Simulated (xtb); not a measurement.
xtb input:

```bash
xtb mol.xyz --gfn 2 --ohess tight --chrg 0 --uhf 2
```
mol.xyz:
```
4

O      1.38577596    -0.11714284    -0.27767780
S      0.21241691    -0.03488642     0.51226249
F     -0.67110822     1.29329573    -0.13261539
F     -0.92116038    -1.13890777    -0.09107379
```

### Question
What final total energy does it print?

### Answer
-16.67009 Eh (GFN2-xTB). This is thionyl fluoride, SOF₂, optimised as a triplet (`--uhf 2`, two unpaired electrons); the molecule's ground state is a closed-shell singlet.
